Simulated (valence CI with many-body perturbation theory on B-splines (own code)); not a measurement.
**E1 line list for Rg VIII**

Method: relativistic CI+MBPT: four valence electrons over a frozen Dirac-Fock core [Rn] 5f14, radial functions for each j: 7 s, 7 p, 8 d, 6 f, 4 g, 1 h, with the one-electron correlation potential Σ1, the two-electron term Σ2, the three-electron term Σ3, Breit, model QED; selected CI, second order for the rest, scaled by the run's own slope (own B-spline code, finite nucleus).

No measured spectrum was set against this ion. As an estimate, terms of the open shell hold to 2 to 4 % of their energy, and close levels can change places; different configurations can be misplaced against each other by 1,000 to 8,000 cm⁻¹. The list stops below the first excitations out of the core. The start configuration was taken from a lighter ion of the sequence.

Lines 251 to 300 of 526 in falling wavelength, among levels below 287730 cm⁻¹, chosen from the strongest by gf and those to the six lowest levels. Wavelengths and rates use the calculated energies, so an error of 2000 cm⁻¹ moves a line at 73.08 nm by 1.5 % and its rate by three times that or more. Electric multipoles are in the length gauge, E1 and E2 with the static RPA response of the core. Weak lines are less certain than strong ones. Lines between different terms over intervals too small for the method are left out, as are lines whose strength nearly cancels. Where a level lies close to another of its J and parity, the split of strength between their lines is uncertain. The highest levels of a list are the least certain.

Levels are named by their leading jj configuration (3d3/2^4 stands for four electrons in 3d with j = 3/2), which in mixed levels can hold well under half, so a name can repeat and another be missing. Letters in brackets count levels of one name in rising energy.

```
λ vac (nm)                          Upper                       Lower   A (s⁻¹)  S (a.u.)
     73.08  (6d3/2^2 6d5/2 7p1/2) J=4 [b]         (6d3/2 6d5/2^3) J=5  6.09e+07  1.06e-01
     72.88  (6d3/2^2 6d5/2 7p1/2) J=3 [b]     (6d3/2 6d5/2^3) J=4 [a]  2.21e+07  2.95e-02
     72.56  (6d3/2 6d5/2^2 7p1/2) J=3 [d]  (6d3/2^2 6d5/2 7s) J=4 [b]  2.20e+07  2.90e-02
     72.38  (6d3/2 6d5/2^2 7p1/2) J=5 [b]               (6d5/2^4) J=4  1.69e+07  3.47e-02
     71.82  (6d3/2 6d5/2^2 7p1/2) J=5 [b]      (6d3/2^2 6d5/2 7s) J=5  4.55e+07  9.15e-02
     71.48  (6d3/2 6d5/2^2 7p1/2) J=2 [a]     (6d3/2 6d5/2^3) J=2 [b]  4.26e+07  3.84e-02
     71.40  (6d3/2 6d5/2^2 7p1/2) J=5 [a]     (6d3/2 6d5/2^3) J=4 [b]  2.94e+07  5.81e-02
     71.31  (6d3/2^2 6d5/2 7p1/2) J=1 [a]   (6d3/2^2 6d5/2^2) J=2 [c]  6.72e+07  3.61e-02
     71.07  (6d3/2^2 6d5/2 7p1/2) J=4 [b]     (6d3/2 6d5/2^3) J=4 [a]  2.59e+07  4.13e-02
     70.89  (6d3/2 6d5/2^2 7p1/2) J=1 [b]  (6d3/2^2 6d5/2 7s) J=1 [a]  7.22e+07  3.81e-02
     70.89            (6d3/2^3 7p1/2) J=1   (6d3/2^2 6d5/2^2) J=0 [a]  9.23e+06  4.87e-03
     70.64  (6d3/2 6d5/2^2 7p1/2) J=4 [c]               (6d5/2^4) J=4  4.76e+07  7.45e-02
     70.62      (6d3/2^2 6d5/2 7p1/2) J=5   (6d3/2^2 6d5/2^2) J=4 [c]  4.84e+07  9.26e-02
     70.18  (6d3/2 6d5/2^2 7p1/2) J=4 [b]  (6d3/2^2 6d5/2 7s) J=3 [a]  4.64e+07  7.12e-02
     70.13  (6d3/2 6d5/2^2 7p1/2) J=2 [b]  (6d3/2^2 6d5/2 7s) J=2 [a]  3.18e+07  2.70e-02
     70.13  (6d3/2 6d5/2^2 7p1/2) J=4 [b]     (6d3/2 6d5/2^3) J=4 [b]  1.97e+07  3.01e-02
     70.12  (6d3/2 6d5/2^2 7p1/2) J=3 [d]  (6d3/2^2 6d5/2 7s) J=2 [b]  8.99e+07  1.07e-01
     69.51  (6d3/2 6d5/2^2 7p1/2) J=3 [d]               (6d5/2^4) J=4  7.76e+07  9.00e-02
     69.27  (6d3/2^2 6d5/2 7p1/2) J=3 [c]     (6d3/2 6d5/2^3) J=2 [a]  2.73e+07  3.14e-02
     69.27            (6d3/2^3 7p3/2) J=3  (6d3/2^2 6d5/2 7s) J=2 [b]  1.18e+08  1.36e-01
     69.01  (6d3/2 6d5/2^2 7p1/2) J=2 [a]     (6d3/2 6d5/2^3) J=1 [b]  4.53e+07  3.67e-02
     68.71            (6d3/2^3 7p3/2) J=2  (6d3/2^2 6d5/2 7s) J=2 [b]  1.51e+08  1.21e-01
     68.67            (6d3/2^3 7p3/2) J=3               (6d5/2^4) J=4  3.34e+07  3.74e-02
     68.44  (6d3/2^2 6d5/2 7p1/2) J=2 [a]   (6d3/2^2 6d5/2^2) J=3 [b]  3.53e+07  2.79e-02
     68.32  (6d3/2^2 6d5/2 7p1/2) J=2 [b]   (6d3/2^2 6d5/2^2) J=2 [c]  3.54e+07  2.78e-02
     67.86  (6d3/2^2 6d5/2 7p1/2) J=3 [c]            (6d3/2^3 7s) J=2  2.59e+07  2.79e-02
     67.17  (6d3/2 6d5/2^2 7p1/2) J=3 [c]  (6d3/2^2 6d5/2 7s) J=2 [a]  9.16e+07  9.59e-02
     67.11  (6d3/2 6d5/2^2 7p1/2) J=3 [b]     (6d3/2 6d5/2^3) J=2 [b]  2.94e+07  3.07e-02
     66.49  (6d3/2 6d5/2^2 7p1/2) J=3 [c]     (6d3/2 6d5/2^3) J=2 [b]  5.50e+07  5.59e-02
     66.36            (6d3/2^3 7p1/2) J=2         (6d3/2^3 6d5/2) J=3  9.39e+06  6.77e-03
     65.60  (6d3/2^2 6d5/2 7p1/2) J=2 [a]       (6d3/2^2 6d5/2^2) J=1  4.12e+07  2.87e-02
     65.58  (6d3/2 6d5/2^2 7p1/2) J=3 [b]     (6d3/2 6d5/2^3) J=3 [c]  2.70e+07  2.63e-02
     65.46            (6d3/2^3 7p3/2) J=2  (6d3/2^2 6d5/2 7s) J=1 [a]  4.53e+07  3.14e-02
     65.31  (6d3/2^2 6d5/2 7p1/2) J=2 [c]   (6d3/2^2 6d5/2^2) J=2 [d]  5.43e+07  3.73e-02
     64.82  (6d3/2 6d5/2^2 7p1/2) J=3 [d]  (6d3/2^2 6d5/2 7s) J=2 [a]  1.33e+08  1.25e-01
     64.58      (6d3/2^2 6d5/2 7p1/2) J=5   (6d3/2^2 6d5/2^2) J=4 [b]  3.77e+07  5.52e-02
     64.58            (6d3/2^3 7p1/2) J=2         (6d3/2^3 6d5/2) J=2  3.42e+05  2.28e-04
     64.51  (6d3/2^2 6d5/2 7p1/2) J=3 [c]   (6d3/2^2 6d5/2^2) J=2 [d]  3.74e+07  3.47e-02
     64.36  (6d3/2^2 6d5/2 7p1/2) J=3 [c]     (6d3/2 6d5/2^3) J=3 [a]  2.72e+07  2.50e-02
     64.30  (6d3/2 6d5/2^2 7p1/2) J=4 [c]  (6d3/2^2 6d5/2 7s) J=3 [a]  2.71e+07  3.20e-02
     64.10            (6d3/2^3 7p3/2) J=3  (6d3/2^2 6d5/2 7s) J=2 [a]  1.88e+08  1.71e-01
     63.85  (6d3/2^2 6d5/2 7p1/2) J=1 [a]       (6d3/2^2 6d5/2^2) J=1  6.50e+07  2.51e-02
     63.47            (6d3/2^3 7p3/2) J=3     (6d3/2 6d5/2^3) J=2 [b]  3.00e+07  2.65e-02
     62.79  (6d3/2 6d5/2^2 7p1/2) J=2 [b]     (6d3/2 6d5/2^3) J=3 [b]  1.48e+08  9.02e-02
     62.67            (6d3/2^3 7p3/2) J=3  (6d3/2^2 6d5/2 7s) J=3 [a]  3.38e+07  2.87e-02
     62.55  (6d3/2^2 6d5/2 7p1/2) J=3 [a]   (6d3/2^2 6d5/2^2) J=2 [a]  7.88e+07  6.66e-02
     62.45  (6d3/2^2 6d5/2 7p1/2) J=4 [a]       (6d3/2^2 6d5/2^2) J=5  6.25e+07  6.76e-02
     62.42  (6d3/2 6d5/2^2 7p1/2) J=4 [a]     (6d3/2 6d5/2^3) J=4 [a]  2.65e+07  2.86e-02
     62.32  (6d3/2^2 6d5/2 7p1/2) J=3 [b]   (6d3/2^2 6d5/2^2) J=3 [b]  4.08e+07  3.41e-02
     62.27  (6d3/2 6d5/2^2 7p1/2) J=3 [a]     (6d3/2 6d5/2^3) J=4 [a]  7.26e+07  6.06e-02
```

Timing: the calculation behind this took 4.1 min on one thread of Arm Neoverse V1. The host was shared, so the time is rough.
